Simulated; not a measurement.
Geometry (Å), basis def2-TZVPD:
```xyz
3

Cd     0.00000     0.00000     0.00000
Cl     0.00000     0.00000     2.31670
Cl     0.00000     0.00000    -2.31670
```

Output of a run of the program:

```
WARN dft: RAYON_NUM_THREADS=1 ignored (pool sized by the plan → 1); use --threads N
Functional definition: BHLYP
integrals: 0.06 GiB planned
1122 factors; their error is unknown
mean field: 0.74 GiB planned
mean field evaluation 1: about -29597.1172 eV, gradient 2.4e1 eV
mean field evaluation 2: about -29597.4938 eV, gradient 2.5e1 eV
mean field evaluation 4: about -29599.9688 eV, gradient 8.3e-1 eV
mean field evaluation 8: about -29600.2349 eV, gradient 4.1e-1 eV
mean field evaluation 16: about -29600.2352 eV, gradient 1.9e-5 eV
mean field evaluation 32: about -29600.0521 eV, gradient 1.1e0 eV
mean field -29600.23518011 eV, -1087.7885791090 hartree, gradient 1.2e-5 eV, S^2 0.766051; 3 other end points of the search recorded, 0 dependent functions left out
the calculation of the forces begins
reference -29600.23536129 eV, -1087.7885857671 hartree; 27, 26 occupied and 105, 106 virtual orbitals, 1122 factors
Total energy: -29600.23536129 eV, -1087.7885857671 hartree
Atom 0 at     0.000000     0.000000     0.000000 Å, force    -0.000000     0.000000     0.000000 eV/Å
Atom 1 at     0.000000     0.000000     2.316705 Å, force     0.000000    -0.000000    -0.125374 eV/Å
Atom 2 at    -0.000000    -0.000000    -2.316705 Å, force     0.000000    -0.000000     0.125374 eV/Å
Dipole moment:     0.000000     0.000000    -0.000000 e Å
```

Problem. Write an input that produces this run.

Solution. One answer among several that fit: 
Input:
```yaml
crystal:
  periodic: [false, false, false]
  atoms:
    - {symbol: Cd, position_ang: [0.00000000, 0.00000000, 0.00000000]}
    - {symbol: Cl, position_ang: [0.00000000, 0.00000000, 2.31670480]}
    - {symbol: Cl, position_ang: [-0.00000000, -0.00000000, -2.31670480]}
basis:
  gaussian:
    orbitals: def2-TZVPD
hamiltonian:
  xc: {name: BHLYP}
total_charge: 1
magnetization: {spin_polarized: true, initial_magnetization: 1}
output: {forces: true}
```
